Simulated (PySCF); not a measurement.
bifluoride (F₂H), SMILES F.[F-] (of its parts, which are bonded in the computed structure), charge -1, multiplicity 1. Geometry optimised at B3LYP-D3(BJ)/def2-TZVPD.

Level of theory: B3LYP-D3(BJ)/def2-TZVPD (PySCF).

Harmonic wavenumbers (cm⁻¹): 619, 1296, 1296, 1323. Rotational constants (GHz): 10.05 (linear); symmetry number 2.

**Question.** Work out the zero-point energy and the ideal-gas rigid-rotor harmonic-oscillator thermochemistry at 298.15 K and 1 atm.

**Answer.** ZPE = ½ Σ hcν = ½ × 4534 cm⁻¹ = 27.12 kJ/mol. H − E(el) = 36.27 kJ/mol. Entropy in J/(mol K): translation 154.44, rotation 55.99, vibration 2.09, total 212.51. G − E(el) = -27.09 kJ/mol. Cp = 35.08 J/(mol K).
